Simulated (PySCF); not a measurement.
This PySCF input asks for the NMR shieldings of SMILES C=CC#C[SiH2][C](=C)[GeH3], C6H10GeSi; the geometry comes from GFN2-xTB.

```python
import basis_set_exchange as bse
import numpy as np
from pyscf import gto, dft
from pyscf.prop import nmr

atoms = """
C    -4.214507   -0.793309   -0.195809
C    -3.562963    0.177037    0.436881
C    -2.224521    0.521618    0.159534
C    -1.074938    0.824437   -0.067320
Si    0.684806    1.261109   -0.406634
C     1.761960   -0.136126    0.278437
C     1.254434   -1.215859    0.861225
Ge    3.694621    0.070024    0.093043
H    -5.236927   -1.033036    0.040888
H    -3.743189   -1.375616   -0.970071
H    -4.042204    0.760069    1.214705
H     1.020180    2.520881    0.273870
H     0.892166    1.375477   -1.857661
H     1.881973   -2.008490    1.249580
H     0.188988   -1.358585    0.978278
H     4.184868    1.307185    0.782862
H     4.099887    0.215453   -1.342720
H     4.426607   -1.105951    0.664978
"""
names = dict.fromkeys(["C", "Si", "Ge", "H"], "pcSseg-1")
basis = {el: gto.basis.parse(bse.get_basis(n, elements=[el], fmt="nwchem")) for el, n in names.items()}
mol = gto.M(atom=atoms, basis=basis, charge=0, verbose=0)
mf = dft.RKS(mol, xc="PBE0")
mf.grids.level = 2
mf.grids.alignment = dft.numint.BLKSIZE   # the property module wants whole blocks of grid points
mf.conv_tol = 1e-9
mf.kernel()

calc = nmr.RKS(mf)   # GIAO
C = mf.mo_coeff
Co = C[:, mf.mo_occ > 0]
resp = mf.gen_response(singlet=True, hermi=2)
def vind(x):   # induced exchange potential for any number of trial vectors
    d = np.einsum("pi,xij,qj->xpq", C, 2 * x.reshape(-1, C.shape[1], Co.shape[1]), Co, optimize=True)
    return np.einsum("xpq,pi,qj->xij", resp(d - d.transpose(0, 2, 1)), C, Co, optimize=True).ravel()
mo1, _ = nmr.rhf.solve_mo1(calc, with_cphf=vind)
sigma = calc.kernel(mo1)
for i, s in enumerate(sigma):   # ppm
    print("%2d %-2s %9.2f" % (i, mol.atom_pure_symbol(i), np.trace(s) / 3))
```

**Question.** What are the results?

**Answer.** 
```
 0 C      47.51
 1 C      62.26
 2 C      70.25
 3 C      91.09
 4 Si    416.64
 5 C      42.69
 6 C      31.32
 7 Ge   1550.61
 8 H      25.72
 9 H      25.47
10 H      25.56
11 H      26.82
12 H      26.80
13 H      24.74
14 H      24.52
15 H      27.73
16 H      27.73
17 H      27.89
```

These numbers come from an equivalent density-fitted implementation of the same equations, which agrees with the script to about 0.01 ppm for H and up to a few tenths of a ppm for heavy atoms, so last digits may differ.

Relativistic effects, spin–orbit coupling among them, are left out; they matter for Ge and for the light atoms bonded to it.

Size and cost of the density-fitted run: 217 basis functions, 69 s wall time on 1 thread of an Arm Neoverse N1, shared host; peak memory 0.91 GiB.
